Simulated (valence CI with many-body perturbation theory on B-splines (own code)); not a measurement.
# E1 transitions of Mc

Calculated by relativistic CI+MBPT: five valence electrons over a frozen Dirac-Fock core [Rn] 5f14 6d10, a basis of 11 s, 11 p, 10 d, 8 f, 5 g, 2 h functions for each j, with the one-electron correlation potential Σ1, the two-electron term Σ2, the three-electron term Σ3, Breit, model QED; selected CI, second order for the rest, scaled by the run's own slope (own B-spline code, finite nucleus).

Mean errors against measured p-block spectra of neutral and singly charged atoms are about 60 cm⁻¹ for light ones, 150 cm⁻¹ for heavy ones and 200 to 350 for 6p and 7p shells, the worst levels three or four times that.

Lines 1 to 50 of 114 in falling wavelength, among levels below 4.979 eV, chosen from the strongest by gf and those to the six lowest levels. Wavelengths and rates use the calculated energies, so an error of 300 cm⁻¹ moves a line at 49340 Å by 15 % and its rate by three times that or more. Electric multipoles are in the length gauge, E1 and E2 with the static RPA response of the core. Weak lines are less certain than strong ones. Lines between different terms over intervals too small for the method are left out, as are lines whose strength nearly cancels. The highest levels of a list are the least certain.

Levels are named by their leading jj configuration (3d3/2^4 stands for four electrons in 3d with j = 3/2), which in mixed levels can hold well under half, so a name can repeat and another be missing.

```
λ vac (Å)                        Upper                        Lower   A (s⁻¹)  S (a.u.) with core polarisation  S without
    49340     (7s^2 7p1/2^2 12s) J=1/2  (7s^2 7p1/2^2 10p3/2) J=3/2  6.51e+04                         7.72e+00   7.73e+00
    47770   (7s^2 7p1/2^2 9d3/2) J=3/2   (6f5/2 7s^2 7p1/2^2) J=5/2  1.58e+05                         3.40e+01   3.40e+01
    47560   (7s^2 7p1/2 7p3/2^2) J=3/2     (7s^2 7p1/2^2 10s) J=1/2  6.23e+05                         1.32e+02   1.32e+02
    46350  (7s^2 7p1/2^2 10p3/2) J=3/2   (7s^2 7p1/2^2 8d3/2) J=3/2  1.76e+04                         3.46e+00   3.46e+00
    46220  (7s^2 7p1/2^2 12p1/2) J=1/2   (7s^2 7p1/2^2 9d3/2) J=3/2  1.86e+05                         1.81e+01   1.81e+01
    45740   (7s^2 7p1/2^2 9d5/2) J=5/2   (6f5/2 7s^2 7p1/2^2) J=5/2  5.02e+03                         1.42e+00   1.42e+00
    45560  (7s^2 7p1/2^2 10d3/2) J=3/2  (7s^2 7p1/2^2 10p1/2) J=1/2  2.78e+04                         5.20e+00   5.17e+00
    45510   (7s^2 7p1/2^2 9d5/2) J=5/2   (6f7/2 7s^2 7p1/2^2) J=7/2  1.05e+05                         2.92e+01   2.92e+01
    43850   (5g9/2 7s^2 7p1/2^2) J=9/2   (6f7/2 7s^2 7p1/2^2) J=7/2  3.32e+06                         1.38e+03   1.38e+03
    43780   (5g7/2 7s^2 7p1/2^2) J=7/2   (6f5/2 7s^2 7p1/2^2) J=5/2  3.20e+06                         1.06e+03   1.06e+03
    43570   (5g7/2 7s^2 7p1/2^2) J=7/2   (6f7/2 7s^2 7p1/2^2) J=7/2  1.21e+05                         3.95e+01   3.96e+01
    43230      (7s^2 7p1/2^2 9s) J=1/2   (7s^2 7p1/2^2 8p3/2) J=3/2  1.70e+06                         1.36e+02   1.36e+02
    41800     (7s^2 7p1/2^2 10s) J=1/2   (7s^2 7p1/2^2 9p1/2) J=1/2  1.31e+06                         9.45e+01   9.44e+01
    41650   (7s^2 7p1/2 7p3/2^2) J=3/2   (7s^2 7p1/2^2 8d5/2) J=5/2  5.44e+04                         7.76e+00   7.76e+00
    40800     (7s^2 7p1/2^2 12s) J=1/2  (7s^2 7p1/2^2 10p1/2) J=1/2  1.76e+05                         1.18e+01   1.18e+01
    38330   (7s^2 7p1/2 7p3/2^2) J=3/2   (7s^2 7p1/2^2 8d3/2) J=3/2  1.60e+03                         1.77e-01   1.77e-01
    38280   (7s^2 7p1/2^2 7f7/2) J=7/2   (7s^2 7p1/2^2 8d5/2) J=5/2  2.33e+06                         5.16e+02   5.17e+02
    38190   (7s^2 7p1/2^2 7f5/2) J=5/2   (7s^2 7p1/2^2 8d5/2) J=5/2  1.58e+05                         2.60e+01   2.60e+01
    37480   (7s^2 7p1/2^2 9p1/2) J=1/2      (7s^2 7p1/2^2 9s) J=1/2  2.58e+06                         1.34e+02   1.34e+02
    35380   (7s^2 7p1/2^2 7f5/2) J=5/2   (7s^2 7p1/2^2 8d3/2) J=3/2  1.94e+06                         2.55e+02   2.55e+02
    33220   (7s^2 7p1/2^2 9d3/2) J=3/2   (7s^2 7p1/2^2 9p3/2) J=3/2  3.00e+05                         2.17e+01   2.17e+01
    32820  (7s^2 7p1/2^2 11p1/2) J=1/2     (7s^2 7p1/2^2 10s) J=1/2  6.91e+04                         2.41e+00   2.43e+00
    32230   (7s^2 7p1/2^2 9d5/2) J=5/2   (7s^2 7p1/2^2 9p3/2) J=3/2  1.31e+06                         1.30e+02   1.30e+02
    29340  (7s^2 7p1/2^2 11p3/2) J=3/2     (7s^2 7p1/2^2 10s) J=1/2  5.64e+05                         2.81e+01   2.81e+01
    28920     (7s^2 7p1/2^2 11s) J=1/2   (7s^2 7p1/2^2 9p3/2) J=3/2  6.32e+04                         1.51e+00   1.52e+00
    28150  (7s^2 7p1/2^2 11p1/2) J=1/2   (7s^2 7p1/2^2 8d3/2) J=3/2  3.12e+05                         6.86e+00   6.83e+00
    27850  (7s^2 7p1/2^2 10d3/2) J=3/2   (6f5/2 7s^2 7p1/2^2) J=5/2  1.16e+04                         4.96e-01   4.97e-01
    27480  (7s^2 7p1/2^2 10d5/2) J=5/2   (6f5/2 7s^2 7p1/2^2) J=5/2  2.26e+02                         1.39e-02   1.40e-02
    27400  (7s^2 7p1/2^2 10d5/2) J=5/2   (6f7/2 7s^2 7p1/2^2) J=7/2  5.70e+03                         3.47e-01   3.49e-01
    27070   (6g9/2 7s^2 7p1/2^2) J=9/2   (6f7/2 7s^2 7p1/2^2) J=7/2  8.20e+05                         8.03e+01   8.05e+01
    27010   (6g7/2 7s^2 7p1/2^2) J=7/2   (6f5/2 7s^2 7p1/2^2) J=5/2  7.97e+05                         6.20e+01   6.22e+01
    26980  (7s^2 7p1/2^2 11p3/2) J=3/2   (7s^2 7p1/2^2 8d5/2) J=5/2  1.47e+05                         5.71e+00   5.69e+00
    26930   (6g7/2 7s^2 7p1/2^2) J=7/2   (6f7/2 7s^2 7p1/2^2) J=7/2  2.99e+04                         2.31e+00   2.32e+00
    26220   (7s^2 7p1/2^2 8f7/2) J=7/2   (7s^2 7p1/2^2 8d5/2) J=5/2  1.09e+06                         7.74e+01   7.76e+01
    26170   (7s^2 7p1/2^2 8f5/2) J=5/2   (7s^2 7p1/2^2 8d5/2) J=5/2  7.20e+04                         3.82e+00   3.83e+00
    25550  (7s^2 7p1/2^2 11p3/2) J=3/2   (7s^2 7p1/2^2 8d3/2) J=3/2  6.91e+03                         2.27e-01   2.27e-01
    25160   (7s^2 7p1/2^2 9p3/2) J=3/2      (7s^2 7p1/2^2 9s) J=1/2  4.97e+06                         1.56e+02   1.56e+02
    25000   (7s^2 7p1/2^2 9p1/2) J=1/2   (7s^2 7p1/2^2 7d3/2) J=3/2  1.88e+06                         2.90e+01   2.88e+01
    24820   (7s^2 7p1/2^2 8f5/2) J=5/2   (7s^2 7p1/2^2 8d3/2) J=3/2  1.04e+06                         4.69e+01   4.71e+01
    24460  (7s^2 7p1/2^2 12p1/2) J=1/2     (7s^2 7p1/2^2 10s) J=1/2  1.49e+04                         2.15e-01   2.19e-01
    23170   (7s^2 7p1/2^2 9d3/2) J=3/2   (7s^2 7p1/2^2 9p1/2) J=1/2  2.02e+05                         4.95e+00   4.91e+00
    22180  (7s^2 7p1/2^2 10d3/2) J=3/2   (7s^2 7p1/2^2 9p3/2) J=3/2  1.75e+05                         3.77e+00   3.77e+00
    21950  (7s^2 7p1/2^2 10d5/2) J=5/2   (7s^2 7p1/2^2 9p3/2) J=3/2  9.06e+05                         2.84e+01   2.84e+01
    21790   (7s^2 7p1/2^2 7d3/2) J=3/2   (7s^2 7p1/2^2 8p1/2) J=1/2  4.84e+06                         9.90e+01   1.00e+02
    21770  (7s^2 7p1/2^2 12p1/2) J=1/2   (7s^2 7p1/2^2 8d3/2) J=3/2  1.56e+05                         1.59e+00   1.58e+00
    20990     (7s^2 7p1/2^2 12s) J=1/2   (7s^2 7p1/2^2 9p3/2) J=3/2  2.27e+04                         2.07e-01   2.09e-01
    20990     (7s^2 7p1/2^2 11s) J=1/2   (7s^2 7p1/2^2 9p1/2) J=1/2  5.17e+05                         4.72e+00   4.71e+00
    20620   (7s^2 7p1/2^2 9p3/2) J=3/2   (7s^2 7p1/2^2 7d5/2) J=5/2  9.80e+05                         1.70e+01   1.69e+01
    18840   (7s^2 7p1/2^2 9p3/2) J=3/2   (7s^2 7p1/2^2 7d3/2) J=3/2  7.94e+04                         1.05e+00   1.04e+00
    17370   (6f7/2 7s^2 7p1/2^2) J=7/2   (7s^2 7p1/2^2 7d5/2) J=5/2  1.52e+07                         3.14e+02   3.16e+02
```

Cost: the calculation behind this needed 5 min of wall time on one thread of Intel Xeon at 2.3 GHz. The host was shared, so the time is rough.
